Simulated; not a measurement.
One start relaxed at several levels (unnamed code in def2-TZVP; correlated levels with the program's default frozen cores; the program runs unrestricted): [CH2F]+, multiplicity 3.

```xyz
4

C     -0.0357    -0.0009     0.0184
F      1.2082    -0.1191     0.0210
H     -0.6498    -0.9093    -0.0190
H     -0.5228     1.0292    -0.0205
```
Charge +1, spin multiplicity 3.

MP2 started from a stationary point reached with r2SCANh/def2-TZVP; CCSD(T) started from a stationary point reached with r2SCANh/def2-TZVP. Bonds are judged by distance (1.2 times the sum of covalent radii, 1.32 for bridging hydrogen, 1.5 where pieces are held stiffly; atoms across a flat four-ring of two O, N, S or halogen bridges, and doubly bridged s-block atoms, are not joined).

The multiplicity alone is fixed; the levels may sit in different spatial states.

| level | first stationary point | lowering from it (kcal/mol) | final structure | point group | C–F bonds (Å) | C–H bonds (Å) | lowest mode (cm⁻¹) | rough cost (core-s, shared machine) |
|---|---|---|---|---|---|---|---|---|
| r2SCANh | minimum | 0.0 | same bonds, pyramidal, angles summing to 316° | Cs | 1.248 | 1.182 | 785 | 20 |
| CAM-B3LYP | minimum | 0.0 | same bonds, pyramidal, angles summing to 318° | Cs | 1.244 | 1.184 | 782 | 20 |
| MP2 | minimum | 0.0 | same bonds, pyramidal, angles summing to 315° | Cs | 1.245 | 1.183 | 824 | 30 (from a pre-relaxed start) |
| CCSD(T) | minimum | 0.0 | same bonds, pyramidal, angles summing to 315° | Cs | … | … | … | 500 (from a pre-relaxed start) |

Q: Estimate the withheld CCSD(T) entries.

A: 
- CCSD(T), C–F bonds (Å): 1.250
- CCSD(T), C–H bonds (Å): 1.188
- CCSD(T), lowest mode (cm⁻¹): 801

r2SCANh: At this level the state lies 85.7 kcal/mol above the end found at multiplicity 1.
r2SCANh: At the end point <S²> = 2.01.
CAM-B3LYP: At this level the state lies 92.7 kcal/mol above the end found at multiplicity 1.
CAM-B3LYP: At the end point <S²> = 2.00.
MP2: At this level the state lies 99.3 kcal/mol above the end found at multiplicity 1.
MP2, CCSD(T): At the end point <S²> of the reference = 2.01.
CCSD(T): At this level the state lies 98.9 kcal/mol above the end found at multiplicity 1.
